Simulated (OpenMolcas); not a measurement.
# Pa4+: ligand-field states by method

Pa4+ with 6 ligands (fluoride) in tetragonal octahedral coordination (D4h) at 2.21 Å, the axial distance 2.144 Å. A charge of +0.333 e stands 3.2 Å behind each ligand. Ligand basis ANO-RCC-VDZP.
```
Pa    0.0000    0.0000    0.0000
F     2.2100    0.0000    0.0000
F     0.0000    2.2100    0.0000
F    -2.2100    0.0000    0.0000
F     0.0000   -2.2100    0.0000
F     0.0000    0.0000    2.1437
F     0.0000    0.0000   -2.1437
```

- Program: OpenMolcas
- Basis: ANO-RCC-VDZP [8s7p5d3f1g]
- Scalar Hamiltonian: DKH2, point nucleus
- Active space: 1 electron in 7 orbitals (5f)
- State averaging: 2S+1 = 2 odd, 7 roots
- Spin-orbit coupling: state interaction with AMFI integrals over the reference wave functions

I. CASSCF
II. SS-CASPT2, IPEA 0.25 Eh, imaginary shift 0.1 Eh (closed shells correlated: 6s 6p and the ligand valence shells)

Spin-free states (labels of D4, the rotations of D4h) in cm-1, each column counted from its own energy of the first state listed:

```
State  Degeneracy     I    II
  2B1           1     0     0
  2B2           1  2561  2790
   2E           2  2842  2790
   2E           2  7303  7520
  2A2           1  8191  8780
```

From I to II, I's first state of the same spin (2B2) moves from 2561 to 2790 cm-1, by about +230 cm-1. In II another state of that kind comes below it.

With spin-orbit coupling the lowest J multiplet is 3810 (I), 3860 (II) cm-1 wide, a factor of 1.01 from I to II.

χT at 300 K: I 0.15, II 0.15 cm3 K/mol.

Over all roots computed the reference weight is 0.71 in II; a low but even weight reflects the number of correlated electrons. Splittings of an f shell from a small cluster at a set distance can be off by tens of per cent, mostly too small (holds for II). No measured value stands beside these numbers; the geometry was imposed, not optimised, and the real ion may take another.

Of two timed runs behind this (inputs of 7 atoms), the shorter took 16 s of wall time and the longer 25 s, on one thread of Arm Neoverse V2. Launch command: `OMP_NUM_THREADS=1 MOLCAS_MEM=2457 MOLCAS_PROJECT=a pymolcas a.inp > a.log`. The hosts were shared with other jobs, which can slow a run.
